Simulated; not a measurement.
Total energies of Cu(NCMe)(NH2) (C2H5CuN2) from the program at PBE-D4/def2-TZVP, gas phase (1 Eh = 27.2114 eV = 2625.5 kJ/mol). The reference geometry is relaxed at PBE-D4/def2-SVP.

```csv
state,geometry,energy (Eh)
charge 0 singlet,reference,-1828.87503
charge 1 doublet,reference,-1828.61382
free Cu atom (doublet),–,-1640.24447
free N atom (quartet),–,-54.53214
free C atom (triplet),–,-37.79597
free H atom (doublet),–,-0.49962
```

Problem. Work out the vertical ionisation energy to the doublet.

Solution. E(charge 1 doublet) − E(charge 0 singlet) = -1828.61382 − (-1828.87503) = 0.26121 Eh = 7.11 eV. For comparison, −ε of the highest occupied level is 3.87 eV at this level, 3.24 eV less.

Problem. What is the binding energy per atom against free atoms?

Solution. Atoms: 1 × (-1640.24447) + 2 × (-54.53214) + 2 × (-37.79597) + 5 × (-0.49962) = -1827.39879 Eh. Binding: -1827.39879 − (-1828.87503) = 1.47624 Eh = 40.17 eV, or 4.02 eV for each of 10 atoms (no zero-point energy, no counterpoise term).

Of two timed runs behind this (PBE-D4/def2-TZVP single point; inputs of 10 atoms), the shorter took 2 s of wall time and the longer 3.5 s, on 4 threads of Arm Neoverse V1. The hosts were shared with other jobs. The program was a development build.
